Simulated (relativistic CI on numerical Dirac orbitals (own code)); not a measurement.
**Energy levels of Md40+**

These numbers are calculated, not measured: Dirac-Coulomb-Breit CI, KLI orbitals optimised for each configuration, a model potential for QED, unscaled Slater integrals (own radial code, finite nucleus).

Configuration list (outside the closed core [Kr]): 4d¹⁰4f¹⁴5s, 4d¹⁰4f¹⁴5p, 4d¹⁰4f¹⁴5d, 4d¹⁰4f¹³5s², 4d¹⁰4f¹⁴5f, 4d¹⁰4f¹²5s5p², 4d¹⁰4f¹⁴5g, 4d¹⁰4f¹³5s5p, 4d¹⁰4f¹³5p², 4d¹⁰4f¹²5s²5p, 4d¹⁰4f¹²5s5d², 4d¹⁰4f¹³5p5d, 4d¹⁰4f¹³5s5d, 4d¹⁰4f¹⁴6s, 4d¹⁰4f¹²5s²5d, 4d⁹4f¹⁴5s². Levels of other configurations are missing.

The lowest level is 4d¹⁰4f¹⁴5s ²S1/2, with 100 % of that term; Hund's rules for 4d¹⁰4f¹⁴5s give ²S with J = 1/2, in agreement.

```tsv
No.	Configuration	Term	J	E (10³ cm⁻¹)	%	Lifetime (s)	jj configuration (%)
1	4d¹⁰4f¹⁴5s	²S	1/2	0.0	100		5s (100)
2	4d¹⁰4f¹⁴5p	²P°	1/2	713.1	100	1.56e-11	5p1/2 (100)
3	4d¹⁰4f¹⁴5p	²P°	3/2	1829.6	100	9.08e-13	5p3/2 (100)
4	4d¹⁰4f¹³5s²	²F°	7/2	2142.8	100		4f7/2^7 (100)
5	4d¹⁰4f¹³5s²	²F°	5/2	2307.6	100		4f5/2^5 4f7/2^8 (100)
6	4d¹⁰4f¹³5s5p	⁴D	7/2	2773.3	32	2.83e-09	4f7/2^7 5s 5p1/2 (100)
7	4d¹⁰4f¹³5s5p	²G	7/2	2824.2	33	4.05e-11	4f7/2^7 5s 5p1/2 (99)
8	4d¹⁰4f¹³5s5p	²G	9/2	2824.9	40	3.67e-11	4f7/2^7 5s 5p1/2 (100)
9	4d¹⁰4f¹³5s5p	²D	5/2	2828.1	37	3.66e-11	4f7/2^7 5s 5p1/2 (99)
10	4d¹⁰4f¹⁴5d	²D	3/2	2917.7	98	5.00e-13	5d3/2 (98)
11	4d¹⁰4f¹³5s5p	⁴G	5/2	2940.1	56	1.18e-09	4f5/2^5 4f7/2^8 5s 5p1/2 (100)
12	4d¹⁰4f¹³5s5p	²G	7/2	2991.6	42	3.61e-11	4f5/2^5 4f7/2^8 5s 5p1/2 (99)
13	4d¹⁰4f¹³5s5p	²D	5/2	2993.5	30	3.93e-11	4f5/2^5 4f7/2^8 5s 5p1/2 (99)
14	4d¹⁰4f¹³5s5p	⁴F	3/2	2999.3	46	1.69e-11	4f5/2^5 4f7/2^8 5s 5p1/2 (98)
15	4d¹⁰4f¹⁴5d	²D	5/2	3122.7	100	1.74e-12	5d5/2 (100)
16	4f¹³5p²(1S)	²F°	7/2	3579.7	37	6.44e-12	4f7/2^7 5p1/2^2 (100)
17	4f¹³5p²(1S)	²F°	5/2	3749.4	41	6.37e-12	4f5/2^5 4f7/2^8 5p1/2^2 (100)
18	4d¹⁰4f¹³5s5p	⁴G	11/2	3896.2	100	6.61e-08	4f7/2^7 5s 5p3/2 (100)
19	4d¹⁰4f¹³5s5p	²D	3/2	3910.2	72	2.46e-09	4f7/2^7 5s 5p3/2 (99)
20	4d¹⁰4f¹³5s5p	⁴D	5/2	3915.2	39	6.83e-11	4f7/2^7 5s 5p3/2 (99)
21	4d¹⁰4f¹³5s5p	²F	7/2	3923.0	34	6.52e-11	4f7/2^7 5s 5p3/2 (100)
22	4d¹⁰4f¹³5s5p	⁴F	9/2	3924.2	56	9.45e-11	4f7/2^7 5s 5p3/2 (100)
23	4d¹⁰4f¹³5s5p	²D	5/2	4003.5	69	6.99e-13	4f7/2^7 5s 5p3/2 (99)
24	4d¹⁰4f¹³5s5p	²G	9/2	4008.9	72	6.37e-13	4f7/2^7 5s 5p3/2 (98)
25	4d¹⁰4f¹³5s5p	²F	7/2	4028.3	69	6.15e-13	4f7/2^7 5s 5p3/2 (99)
26	4d¹⁰4f¹³5s5p	⁴D	1/2	4049.0	100	5.24e-08	4f5/2^5 4f7/2^8 5s 5p3/2 (100)
27	4d¹⁰4f¹³5s5p	⁴D	3/2	4065.9	60	4.87e-11	4f5/2^5 4f7/2^8 5s 5p3/2 (99)
28	4d¹⁰4f¹³5s5p	²G	9/2	4074.8	62	6.03e-11	4f5/2^5 4f7/2^8 5s 5p3/2 (99)
29	4d¹⁰4f¹³5s5p	⁴F	5/2	4085.4	49	1.19e-10	4f5/2^5 4f7/2^8 5s 5p3/2 (99)
30	4d¹⁰4f¹³5s5p	⁴F	7/2	4089.4	31	4.31e-11	4f5/2^5 4f7/2^8 5s 5p3/2 (100)
31	4d¹⁰4f¹³5s5p	²D	3/2	4164.7	73	6.91e-13	4f5/2^5 4f7/2^8 5s 5p3/2 (99)
32	4d¹⁰4f¹³5s5p	²G	7/2	4176.5	70	6.35e-13	4f5/2^5 4f7/2^8 5s 5p3/2 (99)
33	4d¹⁰4f¹³5s5p	²F	5/2	4192.1	71	6.12e-13	4f5/2^5 4f7/2^8 5s 5p3/2 (99)
34	4d¹⁰4f¹⁴5f	²F°	5/2	4451.0	100	9.67e-13	5f5/2 (100)
35	4d¹⁰4f¹⁴5f	²F°	7/2	4504.7	100	1.25e-12	5f7/2 (100)
36	4f¹³5p²(3P)	⁴F°	9/2	4654.8	55	8.35e-13	4f7/2^7 5p1/2 5p3/2 (100)
37	4f¹³5p²(3P)	²F°	5/2	4665.0	48	8.30e-13	4f7/2^7 5p1/2 5p3/2 (99)
38	4f¹³5p²(1D)	²H°	11/2	4668.1	65	1.29e-12	4f7/2^7 5p1/2 5p3/2 (97)
39	4f¹³5p²(1D)	²P°	3/2	4668.4	59	1.29e-12	4f7/2^7 5p1/2 5p3/2 (96)
40	4f¹³5p²(1D)	²D°	5/2	4678.3	69	1.20e-12	4f7/2^7 5p1/2 5p3/2 (97)
41	4f¹³5p²(3P)	²G°	7/2	4678.7	42	8.57e-13	4f7/2^7 5p1/2 5p3/2 (99)
42	4f¹³5p²(1D)	²F°	7/2	4689.4	54	1.11e-12	4f7/2^7 5p1/2 5p3/2 (97)
43	4f¹³5p²(1D)	²G°	9/2	4696.0	69	1.16e-12	4f7/2^7 5p1/2 5p3/2 (97)
44	4f¹³5p²(3P)	⁴F°	3/2	4809.6	75	8.76e-13	4f5/2^5 4f7/2^8 5p1/2 5p3/2 (99)
45	4f¹³5p²(1D)	²P°	1/2	4829.0	66	1.24e-12	4f5/2^5 4f7/2^8 5p1/2 5p3/2 (97)
46	4f¹³5p²(1D)	²H°	9/2	4834.6	61	1.29e-12	4f5/2^5 4f7/2^8 5p1/2 5p3/2 (97)
47	4f¹³5p²(3P)	⁴G°	7/2	4835.6	43	8.01e-13	4f5/2^5 4f7/2^8 5p1/2 5p3/2 (100)
48	4f¹³5p²(3P)	⁴G°	5/2	4839.2	46	8.74e-13	4f5/2^5 4f7/2^8 5p1/2 5p3/2 (99)
49	4f¹³5p²(1D)	²D°	3/2	4853.9	59	1.12e-12	4f5/2^5 4f7/2^8 5p1/2 5p3/2 (97)
50	4f¹³5p²(1D)	²G°	7/2	4857.3	61	1.23e-12	4f5/2^5 4f7/2^8 5p1/2 5p3/2 (97)
51	4f¹³5p²(1D)	²F°	5/2	4864.2	43	1.08e-12	4f5/2^5 4f7/2^8 5p1/2 5p3/2 (97)
52	4f¹²(3H)5p	⁴G°	11/2	5008.0	57	9.63e-10	4f7/2^6 5p1/2 (98)
53	4f¹²(3H)5p	²I°	13/2	5015.5	43	2.09e-08	4f7/2^6 5p1/2 (98)
54	4d¹⁰4f¹³5s5d	⁴P°	5/2	5024.7	61	4.64e-13	4f7/2^7 5s 5d3/2 (98)
55	4f¹²(1G)5p	²F°	7/2	5025.0	32	1.77e-09	4f7/2^6 5p1/2 (100)
56	4f¹²(3F)5p	²G°	9/2	5030.1	36	4.42e-09	4f7/2^6 5p1/2 (100)
57	4d¹⁰4f¹³5s5d	²H°	9/2	5043.3	49	4.65e-13	4f7/2^7 5s 5d3/2 (99)
58	4d¹⁰4f¹³5s5d	⁴F°	7/2	5054.8	38	4.55e-13	4f7/2^7 5s 5d3/2 (99)
59	4d¹⁰4f¹³5s5d	²P°	3/2	5059.2	37	4.08e-13	4f7/2^7 5s 5d3/2 (95)
60	4d¹⁰4f¹³5s5d	⁴H°	11/2	5061.7	46	4.17e-13	4f7/2^7 5s 5d3/2 (95)
61	4d¹⁰4f¹³5s5d	²F°	5/2	5078.1	32	4.24e-13	4f7/2^7 5s 5d3/2 (95)
62	4d¹⁰4f¹³5s5d	⁴G°	9/2	5081.4	30	4.18e-13	4f7/2^7 5s 5d3/2 (94)
63	4f¹²(1D)5p	²D°	3/2	5081.6	37	3.70e-10	4f7/2^6 5p1/2 (98)
64	4f¹²(1D)5p	²F°	5/2	5084.4	45	9.85e-11	4f7/2^6 5p1/2 (97)
65	4d¹⁰4f¹³5s5d	²G°	7/2	5085.6	38	4.18e-13	4f7/2^7 5s 5d3/2 (95)
66	4f¹²(3H)5p	⁴I°	11/2	5170.7	52	1.09e-09	4f5/2^5 4f7/2^7 5p1/2 (100)
67	4f¹²(1S)5p	²P°	1/2	5173.5	51	6.84e-11	4f7/2^6 5p1/2 (95)
68	4f¹²(3H)5p	⁴G°	9/2	5173.8	32	1.28e-10	4f5/2^5 4f7/2^7 5p1/2 (99)
69	4f¹²(3F)5p	⁴G°	7/2	5187.8	31	6.03e-10	4f5/2^5 4f7/2^7 5p1/2 (100)
70	4d¹⁰4f¹⁴6s	²S	1/2	5190.4	100	1.93e-13	6s (100)
```

Energies count from the lowest computed level; ° marks odd parity; lifetimes are radiative, by E1, M1, E2, M2 decay to levels of this space only; some are left blank where a channel outside the calculation adds to the decay or the decay crosses a small, uncertain gap. Percentages are summed over parent terms; the parents shown are those of the largest component, closed shells are left out there. Filled j subshells are mostly left out of the jj labels.

The mean weight of the leading LS term, summed over parents, in these 70 levels is 58 %, and that of the leading jj configuration (from the same eigenvectors) 99 %, so jj coupling describes them better and the LS labels are nominal.

At this charge energies of transitions that change n are usually good to better than 1 %, and those within a shell (Δn = 0) to a few per cent.

LS names give the leading component of a level, which can be under half, so a name can repeat, a term be missing and a line seem to break the LS rules.

The calculation behind this needed 1.2 s of wall time on one thread (processor not recorded).
